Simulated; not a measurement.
Species: Ra. Configuration: [Rn] 7s2. Calculated with a radial shooting solver on a logarithmic mesh with Libxc functionals: Dirac Kohn-Sham, PW91, spin-unpolarised, spherical densities, finite nucleus; Fermi nuclear charge, rms radius 5.7211 fm.

Normalised radial functions P(r) = r R(r) (large component), r in bohr:

| r | 5d3/2 | 6p3/2 |
|---|---|---|
| 0.001497 | 0.0001 | 0.0019 |
| 0.001771 | 0.0002 | 0.0026 |
| 0.002078 | 0.0003 | 0.0034 |
| 0.002439 | 0.0004 | 0.0046 |
| 0.002862 | 0.0005 | 0.0061 |
| 0.003386 | 0.0008 | 0.0082 |
| 0.003973 | 0.0011 | 0.0108 |
| 0.004662 | 0.0017 | 0.0142 |
| 0.005471 | 0.0024 | 0.0185 |
| 0.006472 | 0.0036 | 0.0242 |
| 0.007595 | 0.0053 | 0.0312 |
| 0.008913 | 0.0078 | 0.0397 |
| 0.01046 | 0.0114 | 0.0500 |
| 0.01237 | 0.0169 | 0.0627 |
| 0.01452 | 0.0246 | 0.0766 |
| 0.01704 | 0.0354 | 0.0917 |
| 0.02 | 0.0506 | 0.1072 |
| 0.02347 | 0.0714 | 0.1214 |
| 0.02776 | 0.1008 | 0.1326 |
| 0.03257 | 0.1376 | 0.1367 |
| 0.03823 | 0.1835 | 0.1307 |
| 0.04486 | 0.2382 | 0.1112 |
| 0.05307 | 0.3021 | 0.0735 |
| 0.06227 | 0.3629 | 0.0211 |
| 0.07308 | 0.4134 | -0.0432 |
| 0.08576 | 0.4391 | -0.1100 |
| 0.1014 | 0.4206 | -0.1667 |
| 0.119 | 0.3430 | -0.1891 |
| 0.1397 | 0.1979 | -0.1649 |
| 0.1639 | -0.0079 | -0.0885 |
| 0.1939 | -0.2585 | 0.0352 |
| 0.2276 | -0.4777 | 0.1617 |
| 0.2671 | -0.6144 | 0.2512 |
| 0.3134 | -0.6120 | 0.2612 |
| 0.3708 | -0.4298 | 0.1647 |
| 0.4351 | -0.1036 | -0.0110 |
| 0.5106 | 0.3075 | -0.2127 |
| 0.5992 | 0.7116 | -0.3662 |
| 0.7031 | 1.0173 | -0.4058 |
| 0.8318 | 1.1645 | -0.2921 |
| 0.9761 | 1.1271 | -0.0567 |
| 1.145 | 0.9560 | 0.2394 |
| 1.344 | 0.7178 | 0.5184 |
| 1.59 | 0.4670 | 0.7220 |
| 1.866 | 0.2729 | 0.7951 |
| 2.19 | 0.1394 | 0.7525 |
| 2.57 | 0.0613 | 0.6264 |
| 3.04 | 0.0216 | 0.4549 |
| 3.567 | 0.0066 | 0.2982 |
| 4.186 | 0.0016 | 0.1742 |
| 4.912 | 0.0003 | 0.0896 |
| 5.811 | 0.0000 | 0.0379 |
| 6.819 | 0.0000 | 0.0139 |
| 8.003 | 0.0000 | 0.0042 |
| 9.391 | 0.0000 | 0.0010 |
| 11.11 | 0.0000 | 0.0002 |
| 13.04 | 0.0000 | 0.0000 |
| 15.3 | 0.0000 | 0.0000 |

5d3/2: eigenvalue -72.142 eV, 2 radial nodes at r = 0.163, 0.454 bohr, <r> = 0.979 bohr, 90 % of the charge inside 1.44 bohr. 6p3/2: eigenvalue -15.139 eV, 4 radial nodes at r = 0.0658, 0.186, 0.431, 1.01 bohr, <r> = 2.18 bohr, 90 % of the charge inside 3.17 bohr.

The run behind this took 0.2 s on one thread (processor not recorded).
